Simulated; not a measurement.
Two isomers of B2H6OSi: A = `BB[SiH2]O`, B = `OBB[SiH3]`.

Calculated with an electronic-structure code (gas phase, PBE0-D4/def2-TZVP geometries, no zero-point term in ΔE). CCSD(T)/CBS adds triple-zeta CCSD(T) − MP2 to the extrapolated MP2 energy (def2 sets, frozen cores). DFT in def2-TZVPP. B3LYP here is the variant with VWN-RPA as its local correlation; programs differ in this. One conformer a species, not always the lowest. Close contacts that the SMILES don't draw, and that count in the energies: H···B 1.34 Å in `BB[SiH2]O`.

**Question.** Which isomer does CCSD(T)/CBS put lower? Give the gap. (An estimate is asked.)

**Answer.** The program gave: B, by 18.1 kJ/mol.

**Question.** Give E(B) − E(A) in kJ/mol with CCSD(T)/def2-TZVPP, BLYP-D4, PBE0-D4, B3LYP-D4, CCSD(T)/def2-SVP, HF/def2-TZVPP, PBE-D4. (An estimate is asked.)

**Answer.** The calculation gave: CCSD(T)/def2-TZVPP -27.3, BLYP-D4 -36.3, PBE0-D4 -18.1, B3LYP-D4 -39.4, CCSD(T)/def2-SVP -76.0, HF/def2-TZVPP -98.6, PBE-D4 -11.0. None reverses the order clearly.

**Question.** Does the order hold for the free energy at 298.15 K (harmonic terms from PBE0-D4)? (An estimate is asked.)

**Answer.** Computed: Yes: G(B) − G(A) = -21.5 kJ/mol, for one conformer each.

Largest T1 diagnostic: 0.014.

In def2-TZVPP, CCSD(T) changes the Hartree–Fock value by +71.2 kJ/mol (the triples alone add +11.6 kJ/mol) and MP2 changes it by +89.5 kJ/mol. Leaving LDA and LC-ωPBE aside and taking each functional with its dispersion term where it has one, the values, not all of them listed here, spread over 40.4 kJ/mol, from BHLYP-D4 to PBE-D4. LDA lies +26.5 kJ/mol from PBE without D4.

Wall times of runs on species here (10 atoms): BLYP-D4/def2-TZVPP single point (2 runs), 2.4 to 2.7 s each; LC-wPBE/def2-TZVPP single point (2 runs), 2.7 to 3.2 s each; CCSD(T)/def2-SVP single point (2 runs), 2.5 to 3.5 s each; BHLYP-D4/def2-TZVPP single point (2 runs), 3.1 to 3.7 s each; PBE0-D4/def2-TZVP relaxation (2 runs), 35 s to 1.9 min each; PBE0-D4/def2-TZVP vibrational analysis (2 runs), 1.9 to 2.2 min each. They ran on 2 threads of Arm Neoverse V1 or Arm Neoverse V2. The hosts were shared, and the program was a development build.
